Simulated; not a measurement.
A set of 12 reactions (substitution), with CCSD(T)/CBS values in kJ/mol:

```csv
reaction,ΔE
`CCC(C)(C)C(C)C` + `[OH][In]([Cl])[Cl]` → `CC(C)[O][In]([Cl])[Cl]` + `CCC(C)C`,25.9
`[F][AlH][CH2][SiH3]` + H₂S → `[F][AlH][CH2]S` + SiH₄,71.4
`CC(F)(F)F` + HCl → `CC(F)(F)Cl` + H–F,30.3
`C=CN[SiH3]` + `N=C[SeH]` → `C=C[Se]C=N` + `N[SiH3]`,-7.3
`C[C](=N)[SnH3]` + `C=N` → `C=NC(C)=N` + `[SnH4]`,-8.2
`[CH3][GeH2][C]#CF` + `O[Si]S` → `CS[Si]O` + `FC#[C][GeH3]`,36.3
`CC(C)N` + H₂S → `CC(N)S` + CH₄,8.2
`BC([SiH3])C#C` + `[SiH3]S` → `BC([SiH3])S[SiH3]` + `C#C`,35.0
`CC(C)(C)C[SiH3]` + H₂S → `CC(C)(C)CS` + SiH₄,35.3
`CCCSCC` + `COB(O)F` → `COB(F)OC` + `CCSCC`,56.4
`C=CCOC(F)(F)F` + H–F → `FCOC(F)(F)F` + `C=C`,43.0
`C=[CH][SnH2][Cl]` + `N[SiH2][AlH2]` → `C=CN[SiH2][AlH2]` + `[Cl][SnH3]`,-24.6
```

Program: an electronic-structure code. Geometries: PBE0-D4/def2-TZVP. ΔE: electronic, gas phase. CBS: MP2 limit from def2 TZ/QZ plus the TZ coupled-cluster correction, frozen cores. This one scheme is used for every species. Functionals use def2-TZVPP. Elements past krypton have def2 core potentials. For Ge, In, Se, Sn outer-core shells are correlated without core-valence functions, which leaves a few kJ/mol of doubt a bond. Scalar relativity is left out up to krypton. One conformer a species, not always the lowest.

Problem. Give the mean, mean absolute and largest difference (level minus CCSD(T)/CBS, kJ/mol) for: PBE-D4, PBE0-D4, ωB97M-V, B2PLYP, PBE0, HF/def2-TZVPP, MP2/def2-TZVPP, CCSD/def2-TZVPP, HF/def2-QZVPP, MP2/def2-QZVPP, SCS-MP2/def2-QZVPP, HF/CBS(def2), MP2/CBS(def2), CCSD/CBS(def2). (An estimate is asked.)

Solution. The calculation gave: 
```
             level  mean  mean absolute  largest
            PBE-D4  -6.6            8.2    -33.9
           PBE0-D4  -4.0            7.4    -29.9
           ωB97M-V  -2.4            5.7    -19.6
            B2PLYP  -2.9            6.6    -13.7
              PBE0  -4.2            9.1    -25.2
     HF/def2-TZVPP  -1.1           16.1     32.3
    MP2/def2-TZVPP   0.7            4.0     10.3
   CCSD/def2-TZVPP   1.2            4.5     12.4
     HF/def2-QZVPP  -1.0           16.2     32.1
    MP2/def2-QZVPP   0.7            3.8      9.9
SCS-MP2/def2-QZVPP  -0.1            2.0      5.9
      HF/CBS(def2)  -1.0           16.2     32.0
     MP2/CBS(def2)   0.7            3.9      9.8
    CCSD/CBS(def2)   1.3            2.4      6.7
```

The largest T1 diagnostic in the set is 0.016, for `C=CN[SiH2][AlH2]` (customary mark 0.02).

CCSD(T)/CBS is a level of theory with its own doubt, and the functionals carry their triple-zeta basis error, so these figures describe this set and don't rank the functionals.

Wall times of runs on species here (2 to 26 atoms): PBE-D4/def2-TZVPP single point (44 runs), 0.2 to 20 s each on 2 to 6 threads, plus one NVIDIA H100 GPU for 7 of the runs; wB97M-V/def2-TZVPP single point (44 runs), 0.55 to 22 s each on 2 to 6 threads, plus one NVIDIA H100 GPU for 7 of the runs; MP2/def2-QZVPP single point (31 runs), 4.4 to 43 s each on 2 to 6 threads, plus one NVIDIA H100 GPU for 7 of the runs; PBE0-D4/def2-TZVP vibrational analysis (30 runs), 1.2 s to 3.6 min each on 2 to 4 threads, plus one NVIDIA H100 GPU for one of the runs. They ran on various AMD EPYC, Arm Neoverse and Intel Xeon processors (where recorded). Some hosts and some GPUs were shared with other jobs. The program was a development build.
